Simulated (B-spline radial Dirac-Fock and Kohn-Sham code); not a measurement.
**Radiative decay of the 2s hole in Md⁵⁺**

System: mendelevium as Md⁵⁺ in the configuration [Rn] 5f10.

Input file task.json (cfg lists n, l and occupation; rrms is the nuclear radius in fm):

```json
{"items": [{
  "Z": 101,
  "q": 5,
  "cfg": [[1, 0, 2], [2, 0, 2], [2, 1, 6], [3, 0, 2], [3, 1, 6], [3, 2, 10], [4, 0, 2], [4, 1, 6], [4, 2, 10], [4, 3, 14], [5, 0, 2], [5, 1, 6], [5, 2, 10], [5, 3, 10], [6, 0, 2], [6, 1, 6]],
  "A": 258,
  "rrms": 5.8921,
  "do": ["binding", "quiet", "decay"],
  "holes": ["K", "L1", "L2", "L3", "M1", "M2", "M3", "M4", "M5", "N1", "N2", "N3", "N4", "N5", "N6", "N7"]
}]}
```

Command: `python xray_run.py task.json out`

Calculated with a radial B-spline solver, using one-electron (LDA, Dirac) transition rates at Dirac-Fock energies.

```
       line  multipole  energy (eV)  width (meV)  share (%)
      L1-L3         E1       7041.7          373       9.32
Lβ4 (L1-M2)         E1      21387.2         1460       36.4
Lβ3 (L1-M3)         E1      22833.6          958       23.9
      L1-M4         E2      23504.7         82.2       2.05
      L1-M5         E2      23777.4          121       3.03
Lγ2 (L1-N2)         E1      26570.1          404       10.1
Lγ3 (L1-N3)         E1      26967.9          323       8.07
      L1-N4         E2      27286.7         15.0      0.373
      L1-N5         E2      27357.0         24.2      0.604
      L1-N7         E3      27797.5        0.460     0.0115
      L1-O2         E1      28008.5          109       2.71
Lγ4 (L1-O3)         E1      28111.1         89.3       2.23
      L1-O4         E2      28239.7         3.13     0.0781
      L1-O5         E2      28255.2         5.13      0.128
      L1-P2         E1      28370.5         21.6      0.538
      L1-P3         E1      28390.5         16.9      0.422
```

The listed lines hold 100.0 % of the radiative rate. The radiative width is 4.01 eV in the length form and 4.04 eV in the velocity form; the two differ because the transition energies are not eigenvalue differences of the potential that gave the orbitals.
